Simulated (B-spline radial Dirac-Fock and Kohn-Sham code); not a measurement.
**Relativistic shifts of the levels of Md⁴⁺**

System: the Md⁴⁺ ion, [Rn] 5f11.

Both columns are ΔSCF binding energies of the configuration average from an atomic code on a B-spline grid: non-relativistic Hartree-Fock with a point nucleus, and Dirac-Fock with a finite nucleus and the Coulomb interaction alone, averaged over the two j levels with weights 2j+1.

| shell | Hartree-Fock (eV) | Dirac-Fock (eV) | shift (eV) | shift (%) |
| --- | --- | --- | --- | --- |
| 1s | 122657.3 | 146606.7 | +23949.41 | +19.53 |
| 2s | 21868.3 | 28605.7 | +6737.35 | +30.81 |
| 2p | 21198.5 | 23545.1 | +2346.60 | +11.07 |
| 3s | 5775.7 | 7537.7 | +1762.01 | +30.51 |
| 3p | 5442.3 | 6124.8 | +682.47 | +12.54 |
| 3d | 4825.7 | 4796.0 | -29.76 | -0.62 |
| 4s | 1596.6 | 2096.7 | +500.15 | +31.33 |
| 4p | 1436.3 | 1624.4 | +188.14 | +13.10 |
| 4d | 1138.1 | 1127.3 | -10.74 | -0.94 |
| 5s | 403.3 | 535.1 | +131.82 | +32.68 |
| 5p | 335.6 | 379.7 | +44.13 | +13.15 |
| 5d | 214.3 | 207.5 | -6.86 | -3.20 |
| 5f | 69.92 | 58.39 | -11.53 | -16.48 |
| 6s | 92.64 | 118.7 | +26.04 | +28.11 |
| 6p | 70.04 | 76.58 | +6.54 | +9.33 |

Relativity binds 1s, 2s, 2p, 3s, 3p, 4s, 4p, 5s, 5p, 6s, 6p more strongly, among those listed most of all 5s in relative terms, and 3d, 4d, 5d, 5f more weakly, because the contracted s and p shells screen the nucleus better.

Values without a named source are computed, but for edge energies of neutral atoms, which are taken from tables.
